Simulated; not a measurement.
Two members of one family (Series NbX5), computed with an electronic-structure code in the gas phase; def2 core potentials for Nb, no spin–orbit coupling. The two geometries come from different levels. Binding counts from free atoms in the multiplicity of their measured ground term, without zero-point energy. Names give formal oxidation states. A dash marks a value that wasn't run or was left out as unsound. The structures are stationary points that may keep the symmetry of their start. Remarks come from the PBE and PBE0 runs and from stability tests at other levels; not every state was tested. HOMO above LUMO (over both spins in singlets and doublets, within one spin in higher multiplets; at PBE or PBE0), or a gap under 0.15 eV within one spin, warns that the state may not be the lowest or that an electron is smeared out.

First: NbF5 (singlet, charge 0, r2SCAN-D4/def2-SVP geometry).

Cartesian coordinates in Å:
```
Nb -0.0002 0.0000 0.0001
F 1.6472 -0.8869 -0.0638
F -1.6465 0.8870 0.0632
F -0.6988 -1.2096 -1.1992
F 0.8055 1.5389 -0.6085
F -0.1073 -0.3294 1.8081
```

| level | HOMO (eV) | LUMO (eV) | gap (eV) | vertical triplet (eV) | binding per atom (eV) |
| --- | --- | --- | --- | --- | --- |
| PBE-D4/def2-SVP | -10.05 | -4.09 | 5.96 | – | 5.36 |
| PBE-D4/def2-TZVP | -10.21 | -4.20 | 6.01 | 6.15 | 5.17 |
| revPBE-D4/def2-TZVP | -10.10 | -4.08 | 6.02 | – | 4.97 |
| r2SCAN-D4/def2-TZVP | -10.75 | -4.23 | 6.52 | 6.30 | 4.97 |
| PBE0-D4/def2-SVP | -12.26 | -3.58 | 8.68 | – | 4.91 |

Metal–donor distances: 5 × F 1.84 to 1.87 Å. Remarks: gap within one spin near zero at PBE or PBE0 (triplet).

Second: Nb(OEt)5 (singlet, charge 0, PBE-D4/def2-SVP geometry).

```xyz
41

Nb   -0.176   -0.238    0.280
O    -0.076   -2.147    0.319
C     0.038   -3.462   -0.142
C    -0.415   -3.603   -1.593
H     1.093   -3.810   -0.028
H    -0.580   -4.118    0.514
H    -0.348   -4.659   -1.924
H    -1.463   -3.261   -1.708
H     0.219   -2.988   -2.266
O    -0.122    1.683    0.023
C     0.671    2.690   -0.542
C     1.161    3.679    0.513
H     1.542    2.206   -1.048
H     0.085    3.228   -1.324
H     1.783    4.471    0.047
H     0.307    4.167    1.026
H     1.773    3.161    1.278
O     1.558   -0.163   -0.594
C     2.598   -1.094   -0.805
C     3.304   -1.480    0.490
H     2.203   -2.007   -1.310
H     3.326   -0.633   -1.512
H     4.143   -2.177    0.290
H     3.713   -0.581    0.994
H     2.599   -1.975    1.188
O    -0.288   -0.042    2.175
C    -0.621    1.008    3.062
C    -2.116    1.041    3.355
H    -0.046    0.853    4.004
H    -0.292    1.978    2.622
H    -2.354    1.850    4.076
H    -2.694    1.226    2.426
H    -2.455    0.079    3.786
O    -1.818   -0.273   -0.717
C    -2.509    0.676   -1.504
C    -2.040    0.650   -2.954
H    -3.597    0.442   -1.446
H    -2.361    1.694   -1.071
H    -2.614    1.375   -3.566
H    -0.964    0.917   -3.021
H    -2.173   -0.360   -3.393
```

Q: Estimate how these quantities change from the first to the second (second minus first).

A: 
```
              level  Δ HOMO (eV)  Δ LUMO (eV)  Δ gap (eV)  Δ vertical triplet (eV)  Δ binding per atom (eV)
    PBE-D4/def2-SVP         4.17         2.40       -1.77                        –                    -0.97
   PBE-D4/def2-TZVP         4.22         2.37       -1.85                    -1.89                    -0.84
revPBE-D4/def2-TZVP         4.19         2.34       -1.85                        –                    -0.74
r2SCAN-D4/def2-TZVP         4.45         2.48       -1.97                    -1.92                    -0.73
   PBE0-D4/def2-SVP         4.83         2.58       -2.26                        –                    -0.63
```

Metal–donor distances: 5 × O 1.91 to 1.94 Å. Remarks: gap within one spin near zero at PBE or PBE0 (triplet).

Cost: 20 timed runs behind this (inputs of 6 to 41 atoms) needed 1.3 s to 3.3 min of wall time each (median 13 s), on 2 threads of AMD EPYC 7R13, plus one NVIDIA H100 GPU for 10 of the runs. Among them: PBE0-D4/def2-TZVP single point (6 atoms), 3.3 s on 2 threads; PBE-D4/def2-SVP single point (2 runs, 6 to 41 atoms), 1.3 to 8.5 s each on 2 threads, plus one NVIDIA H100 GPU for one of the runs; revPBE-D4/def2-TZVP single point (2 runs, 6 to 41 atoms), 2.4 to 11 s each on 2 threads, plus one NVIDIA H100 GPU for one of the runs; r2SCAN-D4/def2-SVP relaxation (6 atoms), 14 s on 2 threads; r2SCAN-D4/def2-TZVP single point (5 runs, 6 to 41 atoms), 4.2 to 52 s each on 2 threads, plus one NVIDIA H100 GPU for 2 of the runs; PBE-D4/def2-SVP relaxation (41 atoms), 3.3 min on one NVIDIA H100 GPU, with 2 threads. Launch command of the longest: `dft run in.yaml --threads 2 --pin off --events-out ev --progress --plain --max-ram 32768MiB --backend cuda --devices 0, --max-vram 18GiB`. The times give a sense of scale, and aren't a controlled comparison. The hosts and some GPUs were shared, and the program was a development build.
